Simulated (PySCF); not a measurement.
Structure problem from calculated spectra and properties.

Formula: C8H20O3Sn.

| Item | Value |
| --- | --- |
| UV, first state | lowest singlet excitation: 5.90 eV (210 nm, f = 0.056) [TDDFT CAM-B3LYP/def2-SVPD] |
| Polarisability | 147.9 au [CAM-B3LYP/def2-SVPD] |
| Dipole | 1.82 D [CAM-B3LYP/def2-SVPD] |
| 1H NMR | chemical shifts (computed TMS as zero) by class: 3.97 (6 H), 1.37 (3 H), 1.36 (9 H), 1.29 (2 H) ppm [GIAO B3LYP/pcSseg-1 (def2-TZVP on Sn)] |
| Triplet | lowest triplet excitation (Tamm–Dancoff): 5.24 eV [TDA CAM-B3LYP/def2-SVPD] |
| Rotational structure | rotational constants A, B, C: 0.641, 0.512, 0.478 GHz [PBE0-D3(BJ)/def2-SVP] |
| 13C NMR | chemical shifts (computed TMS as zero) by class: 65.2 (3 C), 23.4 (3 C), 14.2 (1 C), 10.9 (1 C) ppm [GIAO B3LYP/pcSseg-1 (def2-TZVP on Sn)] |
| NMR, other nuclei | isotropic shieldings of nuclei other than C and H, by class: 247 (3 O) ppm [GIAO B3LYP/pcSseg-1 (def2-TZVP on Sn)] |
| UV, strongest line | among the 10 lowest singlet transitions: S5 at 6.67 eV (186 nm, f = 0.099) [TDDFT CAM-B3LYP/def2-SVPD] |

Electronic properties: PySCF, gas phase, density fitting. Levels stand in brackets. One conformer (not necessarily the lowest) at the PBE0-D3(BJ)/def2-SVP geometry, without solvent, vibrations or thermal averaging. Atoms past krypton carry effective core potentials; spin–orbit coupling is left out. Each NMR value is the plain mean over a class of atoms that symmetry, rotation or inversion makes alike.

Problem. What is the compound? Reason from the data.

Solution. 8 carbons fall into 4 classes; from least to most shielded: carbon bonded to C, O and 2 H (65.2 ppm, 3 C, up to 2.8 ppm apart in this geometry), carbon bonded to C and 3 H (23.4 ppm, 3 C), carbon bonded to C, Sn and 2 H (14.2 ppm), carbon bonded to C and 3 H (10.9 ppm). Hydrogen classes from least to most shielded: 6 H on 3 like atoms (carbon bonded to C, O and 2 H) (3.97 ppm), 3 H on a carbon bonded to C and 3 H (1.37 ppm), 9 H on 3 like atoms (carbon bonded to C and 3 H) (1.36 ppm, a mean of values up to 1.1 ppm apart in this geometry), 2 H on a carbon bonded to C, Sn and 2 H (1.29 ppm). The other shieldings belong to: 247 ppm, oxygen bonded to C and Sn. The optimised geometry has point group C1 and is an asymmetric top. Structure: `[O]([Sn]([O]CC)([CH2]C)[O]CC)CC` (SnEt(OEt)3). The assignments are read from this structure; whether some other isomer fits the data as well wasn't checked. NMR values of atoms bound to Sn lack the spin–orbit term that these neighbours bring.

Wall times with 32 atoms in the input: B3LYP/pcSseg-1 Sn:def2-TZVP NMR shielding, 77 s; TDDFT CAM-B3LYP/def2-SVPD, 4 min; PBE0-D3(BJ)/def2-SVP geometry optimisation, 9.7 min. They ran on 2 threads of Intel Xeon Platinum 8488C. The times give a sense of scale, and aren't a controlled comparison. The hosts were shared with other jobs, which can slow a run.
